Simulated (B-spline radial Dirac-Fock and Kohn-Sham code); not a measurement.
X-ray scattering factor of Rf⁷⁵⁺

System: Rf⁷⁵⁺, 1s2 2s2 2p6 3s2 3p6 3d10 4s1 (predicted ground configuration).

The run's input, task.json:

```json
{"items": [{
  "Z": 104,
  "q": 75,
  "cfg": [[1, 0, 2], [2, 0, 2], [2, 1, 6], [3, 0, 2], [3, 1, 6], [3, 2, 10], [4, 0, 1]],
  "A": 267,
  "rrms": 5.9532,
  "do": ["scatter"],
  "s": [0.0, 0.05, 0.1, 0.15, 0.2, 0.25, 0.3, 0.35, 0.4, 0.45, 0.5, 0.6, 0.7, 0.8, 0.9, 1.0, 1.1, 1.2, 1.4, 1.6, 1.8, 2.0, 2.5, 3.0, 3.5, 4.0, 5.0, 6.0],
  "pz": [0, 0.1, 0.2, 0.3, 0.4, 0.5, 0.6, 0.8, 1.0, 1.2, 1.4, 1.6, 1.8, 2.0, 2.5, 3.0, 4.0, 5.0, 7.0, 10.0, 15.0, 20.0, 30.0, 40.0, 60.0, 100.0],
  "hv_scatter": [2000, 5000, 8047.8, 17479.3, 30000, 50000, 200000, 500000]
}]}
```

Command: `python xray_run.py task.json out`

Level of theory: relativistic Hartree-Fock (Dirac-Fock) wave functions, averaged over the configuration; an atomic code on a B-spline grid. f₀ is the Fourier transform of the spherical electron density, S the Waller-Hartree incoherent function, and s = sin θ/λ.

```tsv
s (Å⁻¹)	f₀	S
0	29.000	0.000
0.05	28.993	0.007
0.1	28.972	0.028
0.15	28.938	0.063
0.2	28.889	0.112
0.25	28.827	0.175
0.3	28.752	0.250
0.35	28.663	0.339
0.4	28.561	0.439
0.45	28.447	0.552
0.5	28.319	0.676
0.6	28.028	0.955
0.7	27.690	1.272
0.8	27.309	1.622
0.9	26.887	1.999
1	26.428	2.399
1.1	25.935	2.818
1.2	25.413	3.250
1.4	24.294	4.145
1.6	23.102	5.063
1.8	21.865	5.988
2	20.608	6.911
2.5	17.523	9.159
3	14.708	11.238
3.5	12.297	13.087
4	10.331	14.710
5	7.628	17.427
6	6.133	19.591
```

f₀ starts at the number of electrons, 29, and has fallen to half at s ≈ 3.04 Å⁻¹. The sum of ⟨r²⟩ over the electrons is 0.3767 bohr².

Values without a named source are computed, but for edge energies of neutral atoms, which are taken from tables.
